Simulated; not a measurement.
## Interaction energy ladder

The pair of CH$_{2}$O (SMILES C=O, atoms 1–4) and SiH$_{4}$O (SMILES [SiH3]O, atoms 5–10), both closed shells, in one local arrangement (a lower one may exist), relaxed at PBE0-D4/def2-TZVP:

```csv
atom,x (Å),y (Å),z (Å)
C1,0.3353,0.0631,-2.3652
O2,-0.4215,0.6174,-1.6210
H3,1.0915,-0.6565,-1.9970
H4,0.3126,0.2454,-3.4564
Si5,-0.1879,-0.0093,1.1594
O6,0.0786,-0.4809,2.7248
H7,0.0180,1.4557,1.0217
H8,0.8233,-0.7729,0.3904
H9,-1.5690,-0.3655,0.7434
H10,-0.4809,-0.0964,3.3999
```

Basis: def2-TZVPPD, with def2-QZVPPD for the basis limit; cores frozen in the correlated methods. B3LYP uses VWN-RPA correlation. Extrapolation: Hartree–Fock as exp(−7.88 √X), correlation as X^−2.97. Interaction energies count from these two fragments, frozen as in the pair, with the counterpoise correction; negative means bound.

Q: What is the interaction energy by CCSD(T) at an estimated basis limit (MP2 extrapolated from triple and quadruple zeta, plus CCSD(T) − MP2 in triple zeta)? (An estimate is asked for; the value comes from the calculation.)

A: Computed: -13.7 kJ/mol. Hartree–Fock alone gives -1.3 kJ/mol at the basis limit. It counts from the two fragments frozen as in the pair.

The same quantity by other methods in triple zeta, and each one's difference from that estimate:
```json
{"method": "PBE-D4", "E_int (kJ/mol)": "-14.0", "difference": "-0.3"}
{"method": "revPBE-D4", "E_int (kJ/mol)": "-11.5", "difference": "2.2"}
{"method": "BLYP-D4", "E_int (kJ/mol)": "-11.6", "difference": "2.0"}
{"method": "r2SCAN-D4", "E_int (kJ/mol)": "-13.9", "difference": "-0.3"}
{"method": "B97M-V", "E_int (kJ/mol)": "-14.3", "difference": "-0.6"}
{"method": "PBE0-D4", "E_int (kJ/mol)": "-13.5", "difference": "0.1"}
{"method": "B3LYP-D4", "E_int (kJ/mol)": "-12.6", "difference": "1.1"}
{"method": "HSE06-D4", "E_int (kJ/mol)": "-13.4", "difference": "0.3"}
{"method": "wB97X-V", "E_int (kJ/mol)": "-13.5", "difference": "0.2"}
{"method": "wB97M-V", "E_int (kJ/mol)": "-14.7", "difference": "-1.0"}
{"method": "B2PLYP", "E_int (kJ/mol)": "-8.3", "difference": "5.4"}
{"method": "HF", "E_int (kJ/mol)": "-1.2", "difference": "12.5"}
{"method": "MP2", "E_int (kJ/mol)": "-11.7", "difference": "2.0"}
{"method": "CCSD", "E_int (kJ/mol)": "-10.0", "difference": "3.7"}
{"method": "CCSD(T)", "E_int (kJ/mol)": "-11.7", "difference": "2.0"}
```
Differences are method less estimate.

Q: Which atoms make the shortest contact between the fragments?

A: H3 and H8, 2.41 Å apart.

Basis-set superposition shift (counterpoise-corrected less uncorrected): CCSD(T) 2.2; MP2 2.2; HF 0.3; PBE0-D4 0.3; wB97M-V 0.3 kJ/mol.

No T1 diagnostic of these runs exceeds 0.017.

For scale, one of the runs: CCSD(T)/def2-TZVPPD, 267 basis functions, launched by `dft run in.yaml --threads 4 --pin off --events-out ev --progress --plain --max-ram 9574MiB`. The run took 2.6 min on 4 CPU threads of an Arm Neoverse V2 (shared host), with 6.7 GiB of host memory at its peak.
